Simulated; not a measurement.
Consider the ligand exchange at a Mg–C bond: `[CH3][Mg][N](C)C` + NH₃ → `C[N](C)[Mg][NH2]` + CH₄.

Calculated with an electronic-structure code (gas phase, PBE0-D4/def2-TZVP geometries, no zero-point term in ΔE). CCSD(T)/CBS adds triple-zeta CCSD(T) − MP2 to the extrapolated MP2 energy (def2 sets, frozen cores). This one scheme is used for every species. Functionals use def2-TZVPP. For Mg outer-core shells are correlated without core-valence functions, which leaves a few kJ/mol of doubt a bond. Each species was taken in one conformer, which may not be the lowest.

Q: Is it downhill or uphill in electronic energy at CCSD(T)/CBS, and by how much? (Estimate.)

A: the program gave: Downhill: ΔE = -71.6 kJ/mol.

Q: What do these levels give: r2SCAN-D4, r2SCANh-D4, CAM-B3LYP-D4, PBE-QIDH, r2SCANh, BHLYP? (Best estimate.)

A: the program gave: r2SCAN-D4 -76.2, r2SCANh-D4 -75.9, CAM-B3LYP-D4 -77.9, PBE-QIDH -73.6, r2SCANh -76.0, BHLYP -78.3 kJ/mol.

Largest T1 diagnostic among the species: 0.010.

In def2-TZVPP, CCSD(T) changes the Hartree–Fock value by +8.3 kJ/mol (the triples alone add +1.6 kJ/mol) and MP2 changes it by +4.6 kJ/mol. From BLYP to BHLYP (50 % exact exchange), in def2-TZVPP and without D4, ΔE moves by −3.7 kJ/mol. Leaving LDA and LC-ωPBE aside and taking each functional with its dispersion term where it has one, the values, not all of them listed here, spread over 10.6 kJ/mol, from BHLYP-D4 to PBE-D4.

Wall-clock times of runs on species here (4 to 14 atoms): PBE0-D4/def2-TZVPP single point (4 runs), 0.25 to 3.7 s each; PBE0-D4/def2-TZVP vibrational analysis (4 runs), 1.7 s to 3.7 min each. They ran on 2 to 4 threads of AMD EPYC 7R13 or Intel Xeon 6975P-C (where recorded). Some hosts were shared with other jobs. The program was a development build.
